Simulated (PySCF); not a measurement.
Telling settings apart by their effects on LC-wPBE/def2-SVPD results

PySCF (TDDFT excitations, density fitting), isolated neutral molecules in closed-shell states, PBE0-D3(BJ)/def2-SVP geometries kept fixed through all settings. Starting from LC-wPBE/def2-SVPD, one thing was changed at a time: the functional to PBE0, the functional to BHandHLYP, the functional to CAM-B3LYP, the functional to PBE.

Changes against LC-wPBE/def2-SVPD in 4 molecules:

```json
{"molecule": "CC(C)COC=O", "changed to": "PBE0", "mean static polarisability (au)": "+2.0", "HOMO energy (eV)": "+2.79", "vertical ionisation energy (ΔSCF) (eV)": "-0.50", "lowest singlet excitation energy (eV)": "-0.01"}
{"molecule": "CC(C)COC=O", "changed to": "BHandHLYP", "mean static polarisability (au)": "-0.2", "HOMO energy (eV)": "+1.18", "vertical ionisation energy (ΔSCF) (eV)": "-0.28", "lowest singlet excitation energy (eV)": "+0.19"}
{"molecule": "CC(C)COC=O", "changed to": "CAM-B3LYP", "mean static polarisability (au)": "+1.6", "HOMO energy (eV)": "+1.30", "vertical ionisation energy (ΔSCF) (eV)": "-0.17", "lowest singlet excitation energy (eV)": "-0.02"}
{"molecule": "CC(C)COC=O", "changed to": "PBE", "mean static polarisability (au)": "+5.2", "HOMO energy (eV)": "+4.46", "vertical ionisation energy (ΔSCF) (eV)": "-0.74", "lowest singlet excitation energy (eV)": "-0.23"}
{"molecule": "CCCCOC=O", "changed to": "PBE0", "mean static polarisability (au)": "+2.1", "HOMO energy (eV)": "+2.81", "vertical ionisation energy (ΔSCF) (eV)": "-0.43", "lowest singlet excitation energy (eV)": "-0.01"}
{"molecule": "CCCCOC=O", "changed to": "BHandHLYP", "mean static polarisability (au)": "-0.2", "HOMO energy (eV)": "+1.15", "vertical ionisation energy (ΔSCF) (eV)": "-0.29", "lowest singlet excitation energy (eV)": "+0.18"}
{"molecule": "CCCCOC=O", "changed to": "CAM-B3LYP", "mean static polarisability (au)": "+1.7", "HOMO energy (eV)": "+1.30", "vertical ionisation energy (ΔSCF) (eV)": "-0.09", "lowest singlet excitation energy (eV)": "-0.02"}
{"molecule": "CCCCOC=O", "changed to": "PBE", "mean static polarisability (au)": "+5.3", "HOMO energy (eV)": "+4.49", "vertical ionisation energy (ΔSCF) (eV)": "-0.50", "lowest singlet excitation energy (eV)": "-0.22"}
{"molecule": "CCCC(=O)OC", "changed to": "PBE0", "mean static polarisability (au)": "+2.0", "HOMO energy (eV)": "+2.80", "vertical ionisation energy (ΔSCF) (eV)": "-0.31", "lowest singlet excitation energy (eV)": "-0.05"}
{"molecule": "CCCC(=O)OC", "changed to": "BHandHLYP", "mean static polarisability (au)": "-0.2", "HOMO energy (eV)": "+1.17", "vertical ionisation energy (ΔSCF) (eV)": "-0.28", "lowest singlet excitation energy (eV)": "+0.21"}
{"molecule": "CCCC(=O)OC", "changed to": "CAM-B3LYP", "mean static polarisability (au)": "+1.6", "HOMO energy (eV)": "+1.30", "vertical ionisation energy (ΔSCF) (eV)": "-0.09", "lowest singlet excitation energy (eV)": "-0.02"}
{"molecule": "CCCC(=O)OC", "changed to": "PBE", "mean static polarisability (au)": "+5.2", "HOMO energy (eV)": "+4.46", "vertical ionisation energy (ΔSCF) (eV)": "-0.70", "lowest singlet excitation energy (eV)": "-0.33"}
{"molecule": "CC(C)/C=C/Cl", "changed to": "PBE0", "mean static polarisability (au)": "+2.8", "HOMO energy (eV)": "+2.68", "vertical ionisation energy (ΔSCF) (eV)": "-0.26", "lowest singlet excitation energy (eV)": "-0.39"}
{"molecule": "CC(C)/C=C/Cl", "changed to": "BHandHLYP", "mean static polarisability (au)": "+1.0", "HOMO energy (eV)": "+1.68", "vertical ionisation energy (ΔSCF) (eV)": "-0.28", "lowest singlet excitation energy (eV)": "-0.15"}
{"molecule": "CC(C)/C=C/Cl", "changed to": "CAM-B3LYP", "mean static polarisability (au)": "+2.2", "HOMO energy (eV)": "+1.37", "vertical ionisation energy (ΔSCF) (eV)": "-0.14", "lowest singlet excitation energy (eV)": "-0.26"}
{"molecule": "CC(C)/C=C/Cl", "changed to": "PBE", "mean static polarisability (au)": "+5.9", "HOMO energy (eV)": "+3.82", "vertical ionisation energy (ΔSCF) (eV)": "-0.44", "lowest singlet excitation energy (eV)": "-0.92"}
```

For `OC[C@@H]1CCCO1` the LC-wPBE/def2-SVPD run gave mean static polarisability 65.0 au, HOMO energy -10.07 eV, vertical ionisation energy (ΔSCF) 9.76 eV, lowest singlet excitation energy 7.65 eV. The changed runs lost their labels:

```csv
run,mean static polarisability (au),HOMO energy (eV),vertical ionisation energy (ΔSCF) (eV),lowest singlet excitation energy (eV)
A,70.6,-5.76,8.79,5.64
B,66.7,-8.78,9.58,7.04
C,67.2,-7.31,9.30,6.75
D,65.0,-8.84,9.63,7.55
```

Question: Which run belongs to which change?

Answer: A: PBE; B: CAM-B3LYP; C: PBE0; D: BHandHLYP.

```json
{"run": "A", "change of mean static polarisability (au), here / mean of the others": "+5.6 / +5.4", "change of HOMO energy (eV), here / mean of the others": "+4.31 / +4.31", "change of vertical ionisation energy (ΔSCF) (eV), here / mean of the others": "-0.97 / -0.60", "change of lowest singlet excitation energy (eV), here / mean of the others": "-2.01 / -0.43", "next best match": "PBE0"}
{"run": "B", "change of mean static polarisability (au), here / mean of the others": "+1.7 / +1.8", "change of HOMO energy (eV), here / mean of the others": "+1.29 / +1.32", "change of vertical ionisation energy (ΔSCF) (eV), here / mean of the others": "-0.18 / -0.12", "change of lowest singlet excitation energy (eV), here / mean of the others": "-0.61 / -0.08", "next best match": "BHandHLYP"}
{"run": "C", "change of mean static polarisability (au), here / mean of the others": "+2.2 / +2.2", "change of HOMO energy (eV), here / mean of the others": "+2.76 / +2.77", "change of vertical ionisation energy (ΔSCF) (eV), here / mean of the others": "-0.46 / -0.38", "change of lowest singlet excitation energy (eV), here / mean of the others": "-0.90 / -0.11", "next best match": "CAM-B3LYP"}
{"run": "D", "change of mean static polarisability (au), here / mean of the others": "0.0 / +0.1", "change of HOMO energy (eV), here / mean of the others": "+1.23 / +1.29", "change of vertical ionisation energy (ΔSCF) (eV), here / mean of the others": "-0.13 / -0.28", "change of lowest singlet excitation energy (eV), here / mean of the others": "-0.10 / +0.11", "next best match": "CAM-B3LYP"}
```

Each run is given to the change whose mean effect on the other molecules lies nearest, every quantity measured in units of its scatter between molecules.

Question: Would one quantity have been enough? Give each run to the change with the nearest mean effect on that quantity alone.

Answer: mean static polarisability: 4 of 4 runs rightly; HOMO energy: 3 of 4 runs rightly; vertical ionisation energy (ΔSCF): 3 of 4 runs rightly; lowest singlet excitation energy: 1 of 4 runs rightly.

Only sets that this rule tells apart clearly are shown.

Wall-clock times with 15 to 17 atoms in the input: TDDFT BHandHLYP/def2-SVPD (5 runs), 62 s to 4.6 min each; TDDFT PBE/def2-SVPD (5 runs), 87 s to 4.4 min each; TDDFT PBE0/def2-SVPD (5 runs), 64 s to 4.9 min each; TDDFT CAM-B3LYP/def2-SVPD (5 runs), 58 s to 9.1 min each; TDDFT LC-wPBE/def2-SVPD (5 runs), 78 s to 10 min each. They ran on one thread of Intel Xeon Platinum 8488C (where recorded). Each time covers all that its run computed. Some hosts were shared with other jobs, which can slow a run.
